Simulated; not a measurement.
An input meant for C₇H₂₀InN⁺, that is In(NH2tBu)Me3 with one electron fewer (charge 1, doublet; atoms displaced at random, 0.15 Å in each coordinate).

```yaml
crystal:
  periodic: [false, false, false]
  atoms:
    - {symbol: In, position_ang: [-0.304544, -0.752282, -1.689525]}
    - {symbol: N, position_ang: [-0.272313, -0.465670, 0.693803]}
    - {symbol: C, position_ang: [0.149223, 0.355614, 1.643547]}
    - {symbol: C, position_ang: [0.110160, 0.261611, 3.081985]}
    - {symbol: C, position_ang: [1.961936, 0.467322, 1.009779]}
    - {symbol: C, position_ang: [-0.622158, 2.111875, 1.350060]}
    - {symbol: H, position_ang: [-1.316800, -0.618448, 1.024282]}
    - {symbol: H, position_ang: [-0.036265, -1.488292, 1.056163]}
    - {symbol: H, position_ang: [-0.856908, 0.287936, 3.254354]}
    - {symbol: H, position_ang: [0.500288, 0.853995, 3.960546]}
    - {symbol: H, position_ang: [0.187320, -0.909216, 3.245097]}
    - {symbol: H, position_ang: [2.229443, -0.873002, 1.720169]}
    - {symbol: H, position_ang: [2.288142, 0.765126, 0.292857]}
    - {symbol: H, position_ang: [2.471017, 1.113793, 1.865317]}
    - {symbol: H, position_ang: [-0.279907, 2.076314, 0.621070]}
    - {symbol: H, position_ang: [-1.394561, 1.956021, 1.392837]}
    - {symbol: H, position_ang: [0.068240, 2.771868, 1.816321]}
    - {symbol: C, position_ang: [1.770859, -0.582899, -2.456336]}
    - {symbol: H, position_ang: [2.494064, -1.523872, -1.258016]}
    - {symbol: H, position_ang: [2.323280, 0.259718, -2.187928]}
    - {symbol: H, position_ang: [1.797591, -0.998015, -3.178845]}
    - {symbol: C, position_ang: [-1.328067, 1.481828, -2.185965]}
    - {symbol: H, position_ang: [-1.866647, 1.112378, -3.238139]}
    - {symbol: H, position_ang: [-0.850150, 2.257569, -2.018341]}
    - {symbol: H, position_ang: [-2.194090, 1.484453, -1.598854]}
    - {symbol: C, position_ang: [-1.687530, -2.237076, -1.771721]}
    - {symbol: H, position_ang: [-2.425435, -2.467174, -1.304190]}
    - {symbol: H, position_ang: [-0.864195, -3.186393, -1.475703]}
    - {symbol: H, position_ang: [-1.593039, -2.726090, -2.838365]}
basis:
  gaussian: {orbitals: def2-TZVP, fitting: {mean_field: def2-universal-jkfit}, final_grid: {core_spheres: 8, valence_spheres: 7, degree: 23}}
total_charge: 1
magnetization: {spin_polarized: true, initial_magnetization: 1}
hamiltonian: {xc: {name: wB97X}}
smearing: {width: 0.1}
output: {forces: true}
```

```sh
$ dft run in.yaml --threads 2 --pin off --events-out ev --progress --plain --max-ram 22528MiB --backend cuda --devices 0, --max-vram 18GiB
```

(1) Predict how the program answers.

Results:

(1) The input was rejected before any iteration. The input holds a key that doesn't belong there.
```
Error: YAML parse error: error: line 38 column 1: unknown field `smearing`, expected one of crystal, accuracy, basis, kpoints, hamiltonian, magnetization, projection, total_charge, correlation, batch, efield, external_charges, scf, relax, neb, saddle, md, ramp, phonons, dielectric, real_time, elastic, magnetic_configurations, gw, evaluate, workflow, output, checkpoint, execution
36 | magnetization: {spin_polarized: true, initial_magnetization: 1}
37 | hamiltonian: {xc: {name: wB97X}}
38 | smearing: {width: 0.1}
39 | output: {forces: true}
```

Timing: the run behind this (29 atoms in its input) lasted 0.05 s of wall time on one NVIDIA H100 GPU, with 2 threads of AMD EPYC 7R13. The host and GPU were shared with other jobs. The program was a development build.
